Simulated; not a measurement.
The numbers below are computed, except where a source is named.
Problem. These are the eigenvalues of the occupied orbitals of an atom or ion with whole-number occupations (hartree). Level of theory: scalar-relativistic Kohn-Sham, exchange-only LDA, spin-polarised, spherical densities, point nucleus (a radial shooting solver on a logarithmic mesh with Libxc functionals).

orbital  eigenvalue
1s up     -5173.387
1s down   -5171.200
2s up     -1289.533
2s down   -1285.807
2p up     -1128.555

Which element is it, and in what charge state? The configuration may be excited. Open shells, if any, are filled with parallel spins first.

Solution. Z = 96, curium, charge +90: Cm90+ in [He] 2s2 2p2. The list shows which subshells hold electrons but not how many an open one holds; the 1s level, -5173.4 hartree, gives Z - s = 101.7 by -(Z - s)^2/2, which with screening and relativity narrows Z to a few neighbours, and the depths of the outer levels then fix element, charge and occupations together.

Time and hardware: the calculation behind this needed 0.1 s of wall time on one thread (processor not recorded).
